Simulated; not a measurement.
NiH2(SeMe2)2 (C₄H₁₄NiSe₂). Total charge 0; singlet. Geometry PBE-D4/def2-SVP, basis def2-TZVP.

Cartesian coordinates in Å:
```
Ni -0.095 1.026 0.640
H -0.681 2.308 1.189
H 0.265 2.148 1.589
Se 1.806 -0.114 0.518
C 1.476 -2.069 0.480
C 2.653 -0.137 2.308
H 0.766 -2.348 1.282
H 2.432 -2.615 0.597
H 1.032 -2.303 -0.506
H 1.940 -0.531 3.056
H 3.576 -0.748 2.285
H 2.893 0.915 2.547
Se -1.813 0.174 -0.480
C -1.228 -0.662 -2.180
C -2.787 1.653 -1.365
H -0.552 0.023 -2.726
H -2.111 -0.916 -2.799
H -0.682 -1.588 -1.916
H -2.090 2.244 -1.989
H -3.617 1.249 -1.977
H -3.182 2.291 -0.552
```

| run | HOMO (eV) | LUMO (eV) |
| --- | --- | --- |
| A | -5.08 | 0.16 |
| B | -4.22 | -0.16 |
| C | -3.90 | -0.92 |
| D | -3.55 | -0.60 |
| E | -3.64 | -0.47 |
| F | -3.65 | -0.71 |

In the singlet, H2 and H3 lie 1.04 Å apart (atoms count from 1), so these atoms are partly bonded to each other.

Problem. The runs used LDA (SPW92), PBE, PBE0, r2SCAN, r2SCANh, revPBE. Estimate which is which.

Solution. A PBE0 (25 % exact exchange); B r2SCANh (10 % exact exchange); C LDA (SPW92) (0 % exact exchange); D revPBE (0 % exact exchange); E r2SCAN (0 % exact exchange); F PBE (0 % exact exchange). Exact exchange lowers occupied and raises empty levels; among semilocal functionals meta-GGAs tend to open the gap a little, and such runs are hard to tell apart. The gap grows from 2.94 eV (PBE) to 5.23 eV (PBE0).

Run times: 6 timed runs behind this (inputs of 21 atoms) took 3.1 to 18 s of wall time each (median 7.5 s), on 4 threads of Intel Xeon Platinum 8488C. Among them: PBE-D4/def2-TZVP single point, 6.5 s. Launch command: `dft run in.yaml --threads 4 --pin off --events-out ev --progress --plain --max-ram 8704MiB`. The hosts were shared, and the program was a development build.
